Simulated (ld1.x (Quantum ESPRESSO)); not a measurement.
## Which change was made? (Po, ultrasoft)

ld1.x (Quantum ESPRESSO) 7.5 input, shortened:

```
&input
   title='Po', zed=84., rel=2, dft='PBE', iswitch=3,
   config='[Xe] 4f14 5d10 6s2 6p4', rel_dist='average'
 /
 &inputp
   pseudotype=3, tm=.true., lloc=-2, rcloc=1.80,
   nlcc=.false.,
   which_augfun='PSQ', rmatch_augfun_nc=.true.
 /
6
6S  1  0   2.00   0.00  1.50  1.90  0.0
6S  1  0   0.00   0.25  1.50  1.90  0.0
6P  2  1   4.00   0.00  1.90  2.55  0.0
6P  2  1   0.00   0.75  1.90  2.55  0.0
5D  3  2  10.00   0.00  1.45  1.60  0.0
5D  3  2   0.00  -1.20  1.45  1.60  0.0
 &test
   configts(1)='5d10 6s2 6p4'
 /
```

Open shells are filled in proportion to 2j + 1 (rel_dist='average').

Cutoffs, loose and tight: the cutoffs (Ry, on a coarse ladder) from which the occupation-weighted sum of valence levels, in a spherical-Bessel basis at the reference potential, stays within 10 and 1 mRy of its value at 400 Ry. They do not see the model core or the augmentation charge, which bear on the density cutoff. Test errors are all-electron minus pseudo excitation energies from the reference, over the configurations 5d10 6s2 6p3; 5d10 6s2 6p2; 5d10 6s2 6p1; 5d10 6s2 6p0; 5d10 6s2 6p4.3; 5d9 6s2 6p5; 5d10 6s0 6p6; variants that change the core or the reference have their own tests. The largest error is taken over the tests solved by every variant that gives reliable tests at all, those not shown here included: 5d10 6s0 6p6; 5d10 6s2 6p0; 5d10 6s2 6p1; 5d10 6s2 6p2; 5d10 6s2 6p3; 5d10 6s2 6p4.3.

The base gives: outcome: generated; cutoff, loose: 55 Ry; cutoff, tight: 100 Ry; bound ghosts: none; largest test error (meV): +38.

After one change the result is: outcome: generated, overlap not positive; bound ghosts: not determined (overlap not positive); largest test error (meV): -196. Which change was it?
A. waves 6p (bound): rcut 1.90, rcutus 3.80 bohr; 6p channel at 0.75 Ry: rcut 1.90, rcutus 3.80 bohr
B. waves 6p (bound): rcut 1.90, rcutus 3.20 bohr; 6p channel at 0.75 Ry: rcut 1.90, rcutus 3.20 bohr
C. waves 6p (bound): rcut 1.64, rcutus 1.74 bohr; 6p channel at 0.75 Ry: rcut 1.64, rcutus 1.74 bohr

A. The others give: waves 6p (bound): rcut 1.90, rcutus 3.20 bohr; 6p channel at 0.75 Ry: rcut 1.90, rcutus 3.20 bohr → outcome: generated, overlap not positive; bound ghosts: not determined (overlap not positive); largest test error (meV): +35 | waves 6p (bound): rcut 1.64, rcutus 1.74 bohr; 6p channel at 0.75 Ry: rcut 1.64, rcutus 1.74 bohr → outcome: failed: chargeps: negative rho. A file whose overlap is not positive is unfit for use, and its test errors describe a broken file.

Time and hardware: 4 timed runs behind this (1 unconverged or failed) lasted 1.4 to 3.5 s of wall time each, on one thread (processor not recorded).
